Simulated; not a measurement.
At-, 86 electrons, occupied as [Rn].

Calculated with a radial shooting solver on a logarithmic mesh with Libxc functionals: scalar-relativistic Kohn-Sham, LDA (Slater exchange, Perdew-Wang correlation), spin-polarised, spherical densities, finite nucleus; Fermi nuclear charge, rms radius 5.5391 fm; Watson sphere of charge +1 and radius 5.02 bohr.

Energy parts (hartree; the electron-nucleus part includes the sphere):
total: -22865.2467
kinetic: 26076.3069
electron-nucleus: -57284.1198
Hartree: 8741.9626
exchange-correlation: -399.3964

Orbitals (lengths in bohr, moments of r in powers of bohr; r(90%) holds 90 % of the orbital's charge):
| orbital | occ. | eigenvalue (hartree) | r(90%) |
|---|---|---|---|
| 1s | 2 | -3519.890 | 0.0281 |
| 2s | 2 | -638.1669 | 0.100 |
| 2p | 6 | -543.2259 | 0.0961 |
| 3s | 2 | -155.6301 | 0.244 |
| 3p | 6 | -128.6818 | 0.252 |
| 3d | 10 | -102.3397 | 0.237 |
| 4s | 2 | -36.55308 | 0.521 |
| 4p | 6 | -27.72097 | 0.562 |
| 4d | 10 | -17.86336 | 0.604 |
| 4f | 14 | -7.07096 | 0.657 |
| 5s | 2 | -6.76525 | 1.12 |
| 5p | 6 | -4.20662 | 1.28 |
| 5d | 10 | -1.37122 | 1.67 |
| 6s | 2 | -0.64214 | 2.88 |
| 6p | 6 | -0.19337 | 4.35 |

The highest occupied level is 6p at -5.262 eV. Summed over all electrons, <r^2> = 92.81 bohr^2, which gives a Langevin (diamagnetic) susceptibility term of -73.5 x 10^-6 cm^3/mol. The density falls to 0.001 e/bohr^3 at r = 5.05 bohr. The electron density at the nucleus is 3.79e+06 e/bohr^3 (large components only).

The calculation behind this took 0.7 s on one thread (processor not recorded).
